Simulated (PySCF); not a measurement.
The numbers below are computed, except where a source is named.
CH8GeO2PSi

CH8GeO2PSi is a small molecule (built as: Ge site whose three back bonds go to OH, OCH3, PHSiH3), neutral, doublet. The structure, one conformer, was relaxed in the gas phase by PBE0-D3(BJ)/def2-SVP. No frequency run checks that it is a minimum.

SMILES: C[O][Ge]([OH])[PH][SiH3]

```csv
atom,x (Å),y (Å),z (Å)
Ge1,-0.563,1.372,0.283
O2,-1.274,1.938,-1.265
O3,-0.874,-0.382,0.151
C4,-1.868,-0.979,-0.641
P5,1.816,1.376,0.233
Si6,2.033,-0.809,0.821
H7,-1.279,2.898,-1.351
H8,-2.704,-1.335,-0.014
H9,-1.434,-1.852,-1.154
H10,-2.265,-0.289,-1.403
H11,1.973,1.886,1.558
H12,1.765,-1.644,-0.382
H13,3.472,-0.964,1.201
H14,1.195,-1.231,1.978
```

EPR values by unrestricted B3LYP, IGLO-III on C O P Si, def2-TZVP-core on Ge, pcH-1 on H (-core: s and p functions uncontracted, three tight s functions added).

Predict g and the largest hyperfine couplings. Where does the spin sit?

g = 1.9970, 2.0045, 2.0049. The spin sits on Ge1 (51 %, bonded to 2 O + 1 P), P5 (32 %, bonded to 1 Ge + 1 Si + 1 H) by Mulliken populations.
```csv
atom,isotope,isotropic (MHz),"dipolar, principal values (MHz)"
Ge1,73Ge,-258.0,"-39.0, 17.9, 21.1"
P5,31P,5.8,"-125.0, -116.2, 241.3"
O2,17O,-18.5,"-37.1, 17.5, 19.6"
O3,17O,-15.9,"-36.9, 17.9, 19.0"
H9,1H,15.9,"-1.6, -0.9, 2.5"
H7,1H,-7.5,"-9.6, -3.3, 12.9"
```

How do the isotropic couplings move with BHandHLYP?

Ge1 -258.0 to -274.3 MHz, P5 5.8 to 2.7 MHz, O2 -18.5 to -22.6 MHz, O3 -15.9 to -19.7 MHz.

Hyperfine couplings lack scalar relativity, which matters from Cu on.

The 2 runs behind this took 9.7 min in all, one thread each of Arm Neoverse V1 on a shared host, launched as `OMP_NUM_THREADS=1 python cluster_run.py task.json out`.
